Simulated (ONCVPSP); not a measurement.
## Plane-wave convergence, ONCV potential for Cm

```
Element                 : curium
Generator               : ONCVPSP 4.0.1
Type                    : optimised norm-conserving Vanderbilt (ONCV)
Functional              : PBE
Relativity              : scalar-relativistic
Frozen core             : [Xe] 4f14 5d10
Valence charge          : 18
Reference configuration : 5f7 6s2 6p6 6d2 7s1
Partial waves           : 6s+7s: rc 2.00 bohr, ncon 4, nbas 7, qcut 5.3 1/bohr, 2 projectors; 6p: rc 2.80 bohr, ncon 4, nbas 7, qcut 4 1/bohr, 3 projectors, debl 2.1 Ha; 6d: rc 3.85 bohr, ncon 4, nbas 9, qcut 4.6 1/bohr, 1 projector; 5f: rc 1.15 bohr, ncon 4, nbas 8, qcut 8.6 1/bohr, 1 projector
Local potential         : polynomial inside 0.75 bohr (lpopt 5, dvloc0 3 Ha)
Core correction         : none
```

Problem. For each optimised wave give the share of its norm inside rc, the residual kinetic energy above qcut (Ha) and the cutoffs (Ha) for errors of 10, 1, 0.1 and 0.01 mHa per electron.

Solution.

```
         wave  norm inside rc  residual KE  10 mHa  1 mHa  0.1 mHa  0.01 mHa
           6s           0.926      1.3e-04     9.3   11.9     15.0      31.7
           7s           0.050      8.1e-05     7.4   11.0     14.0      30.0
           6p           0.956      7.5e-06     4.5    5.8      6.9       7.9
p projector 2           0.257      9.6e-05     4.4    5.7      8.0      24.2
p projector 3           0.122      1.2e-03     5.6    8.3     19.7      30.3
           6d           0.696      1.7e-09     3.8    5.3      6.6       7.8
           5f           0.527      7.3e-02   111.5  197.2    229.7     337.4
```

The occupied waves need 197 Ha and 230 Ha for 1 and 0.1 mHa. Note: ghosts flagged at negative energy: s at -784.5 eV, p at -289.7 eV, d at -199.4 eV; GHOST(+) flagged for s at 39.3 eV, p at 195.2 eV. A true bound ghost makes a file unfit for plane-wave use.

Time and hardware: the ONCVPSP run behind this took 6.8 s on one thread (processor not recorded).
